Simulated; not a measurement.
WC₆O₆⁺, that is W(CO)6 with one electron fewer. Total charge 1; doublet. Geometry r2SCAN-D4/def2-SVP, that of the neutral singlet; atoms count from 1.

Cartesian coordinates in Å:
```
W 0.0000 0.0002 0.0002
C -1.5210 -1.4036 0.1384
O -2.3626 -2.1816 0.2147
C 1.5210 1.4040 -0.1390
O 2.3629 2.1815 -0.2169
C -1.3686 1.5193 0.3505
O -2.1257 2.3610 0.5445
C 1.3695 -1.5181 -0.3498
O 2.1278 -2.3588 -0.5434
C -0.3387 0.1649 -2.0398
O -0.5261 0.2553 -3.1694
C 0.3377 -0.1657 2.0402
O 0.5239 -0.2584 3.1698
```

In the def2 sets W takes a core potential; there is no spin–orbit coupling.

Problem. Estimate the Mulliken populations from the PBE0/def2-TZVP orbitals of the program.

Solution. 
```csv
atom,charge (e),spin (α − β),d electrons
W1,0.43,0.89,4.49
C2,0.08,-0.03,–
O3,0.02,0.05,–
C4,0.08,-0.03,–
O5,0.02,0.05,–
C6,0.08,-0.03,–
O7,0.02,0.05,–
C8,0.08,-0.03,–
O9,0.02,0.05,–
C10,0.08,-0.03,–
O11,0.02,0.05,–
C12,0.08,-0.03,–
O13,0.02,0.05,–
```
Mulliken values depend strongly on the basis.

Problem. Where does the spin sit?

Solution. Summed by element: W 0.89, C -0.21, O 0.31, of 1 unpaired in all. Largest on single atoms: W1 0.89, O11 0.05, O9 0.05.

Problem. And the Mayer bond orders between heavy atoms (over 0.3)?

Solution. W1–C2 0.85 (2.07 Å); W1–C4 0.85 (2.07 Å); W1–C6 0.85 (2.07 Å); W1–C8 0.85 (2.07 Å); W1–C10 0.85 (2.07 Å); W1–C12 0.85 (2.07 Å); C2–O3 2.41 (1.15 Å); C4–O5 2.41 (1.15 Å); C6–O7 2.41 (1.15 Å); C8–O9 2.41 (1.15 Å); C10–O11 2.41 (1.15 Å); C12–O13 2.41 (1.15 Å).
